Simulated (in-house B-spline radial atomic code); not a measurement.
Configurations of Lr6+, with energies counted from [Rn] (5f5/2)6 (5f7/2)5. Computed with a radial B-spline atomic code at the basis-set limit: Dirac-Hartree-Fock, average of each configuration as written, Fermi nucleus of rms radius 5.94651 fm. Energies include first-order Breit, QED and recoil terms.

Occupations are held fixed; configurations that lie above the ionisation limit could autoionise.

```
                                                   configuration  E - E(ref) (eV)  highest orbital  its <r> (bohr)
                                [Rn] (5f5/2)6 (5f7/2)4 (10p3/2)1           84.895           10p3/2           9.684
                                 [Rn] (5f5/2)4 (5f7/2)6 (6g7/2)1           87.484            6g7/2           5.905
 [Xe] 4f14 5d10 (5f5/2)5 (5f7/2)6 6s2 (6p1/2)2 (6p3/2)3 (6g7/2)1           88.935            6g7/2           5.927
[Xe] 4f14 5d10 (5f5/2)6 (5f7/2)5 6s2 (6p1/2)1 (6p3/2)4 (10g7/2)1              122           10g7/2           19.18
  [Xe] 4f14 (5d3/2)3 (5d5/2)6 (5f5/2)5 (5f7/2)6 6s2 6p6 (7p3/2)1           227.56            7p3/2           2.878
           [Xe] (4f5/2)6 (4f7/2)7 5d10 (5f5/2)4 (5f7/2)8 6s2 6p6           660.17            5f7/2          0.8867
```

(1) Order these further configurations by energy, lowest first.
A. [Rn] (5f5/2)4 (5f7/2)7
B. [Xe] 4f14 (5d3/2)4 (5d5/2)5 (5f5/2)4 (5f7/2)8 6s2 6p6
C. [Xe] 4f14 5d10 (5f5/2)5 (5f7/2)6 6s2 (6p1/2)2 (6p3/2)3 (7p1/2)1
D. [Xe] (4f5/2)6 (4f7/2)7 5d10 (5f5/2)3 (5f7/2)8 6s2 6p6 (8d5/2)1
E. [Xe] 4f14 (5d3/2)4 (5d5/2)5 (5f5/2)3 (5f7/2)8 6s2 6p6 10s1

(2) How far above the reference does [Rn] (5f5/2)3 (5f7/2)7 (6d5/2)1 lie?

(3) How far above the reference does [Rn] (5f5/2)5 (5f7/2)6 lie?

Results:

(1) A (6.1285 eV), C (53.758 eV), B (161.62 eV), E (249.09 eV), D (741.82 eV).

(2) 39.098 eV; its least bound orbital is 6d5/2 with <r> = 1.791 bohr.

(3) 3.4489 eV; its least bound orbital is 5f7/2 with <r> = 0.9081 bohr.

Run times: 14 timed runs behind this took 1.3 to 2 s of wall time each (median 1.5 s), on one thread (processor not recorded).
